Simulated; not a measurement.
The francium ion Fr2+, 85 electrons, occupied as [Hg] 6p5.

Method: Dirac Kohn-Sham, PBE, spin-unpolarised, spherical densities, point nucleus; open shells are shared between the two j in proportion to 2j + 1; computed with a radial shooting solver on a logarithmic mesh with Libxc functionals.

Energy parts (hartree):
| part | energy |
|---|---|
| total | -24327.7831 |
| kinetic | 29029.7644 |
| electron-nucleus | -62095.5358 |
| Hartree | 9170.5219 |
| exchange-correlation | -432.5336 |

Orbitals (lengths in bohr, moments of r in powers of bohr; <r^-3> diverges for s and p1/2; r(max) is where P^2 peaks; r(90%) holds 90 % of the orbital's charge):
| orbital | occ. | eigenvalue (hartree) | <r^-3> | r(90%) | <r^2> | r(max) |
|---|---|---|---|---|---|---|
| 1s1/2 | 2 | -3720.055 | - | 0.0272 | 0.0003051 | 0.008939 |
| 2s1/2 | 2 | -680.3100 | - | 0.0968 | 0.004539 | 0.05273 |
| 2p1/2 | 2 | -654.6477 | - | 0.0843 | 0.003164 | 0.03815 |
| 2p3/2 | 4 | -547.6980 | 28870 | 0.0970 | 0.004337 | 0.04646 |
| 3s1/2 | 2 | -168.2223 | - | 0.236 | 0.02936 | 0.1485 |
| 3p1/2 | 2 | -156.6163 | - | 0.227 | 0.02654 | 0.1380 |
| 3p3/2 | 4 | -132.3471 | 6990 | 0.251 | 0.03276 | 0.1546 |
| 3d3/2 | 4 | -113.6610 | 1236 | 0.226 | 0.02477 | 0.1195 |
| 3d5/2 | 6 | -108.6064 | 980.6 | 0.233 | 0.02644 | 0.1239 |
| 4s1/2 | 2 | -41.14219 | - | 0.501 | 0.1383 | 0.3321 |
| 4p1/2 | 2 | -36.01353 | - | 0.507 | 0.1391 | 0.3287 |
| 4p3/2 | 4 | -29.87415 | 1782 | 0.557 | 0.1684 | 0.3617 |
| 4d3/2 | 4 | -21.61802 | 291.0 | 0.572 | 0.1710 | 0.3509 |
| 4d5/2 | 6 | -20.47633 | 225.1 | 0.587 | 0.1807 | 0.3606 |
| 4f5/2 | 6 | -9.68448 | 52.91 | 0.618 | 0.1839 | 0.3122 |
| 4f7/2 | 8 | -9.40449 | 49.84 | 0.626 | 0.1891 | 0.3165 |
| 5s1/2 | 2 | -8.70821 | - | 1.06 | 0.6299 | 0.7049 |
| 5p1/2 | 2 | -6.82772 | - | 1.13 | 0.7001 | 0.7313 |
| 5p3/2 | 4 | -5.51231 | 378.8 | 1.25 | 0.8538 | 0.8044 |
| 5d3/2 | 4 | -2.80481 | 47.57 | 1.49 | 1.175 | 0.8931 |
| 5d5/2 | 6 | -2.62184 | 36.19 | 1.54 | 1.252 | 0.9189 |
| 6s1/2 | 2 | -1.60425 | - | 2.48 | 3.376 | 1.573 |
| 6p1/2 | 1.66667 | -1.12054 | - | 2.86 | 4.416 | 1.756 |
| 6p3/2 | 3.33333 | -0.93489 | 52.11 | 3.21 | 5.537 | 1.963 |

The highest occupied level is 6p3/2 at -25.440 eV. Summed over all electrons, <r^2> = 57.00 bohr^2, which gives a Langevin (diamagnetic) susceptibility term of -45.1 x 10^-6 cm^3/mol. For comparison, the ionisation energy in NIST's Atomic Spectra Database is 34 eV (semi-empirical). In exact Kohn-Sham theory the highest level is minus the ionisation energy, but local and semilocal functionals leave it too shallow, through self-interaction and a potential that decays too fast; potentials with the right tail come closer. The density falls to 0.001 e/bohr^3 at r = 3.98 bohr.

Beside tabulated values, note that spin-unpolarised runs miss the spin-polarisation part of the exchange energy of open shells.

Run time: the run behind this took 0.18 s of wall time on one thread (processor not recorded).
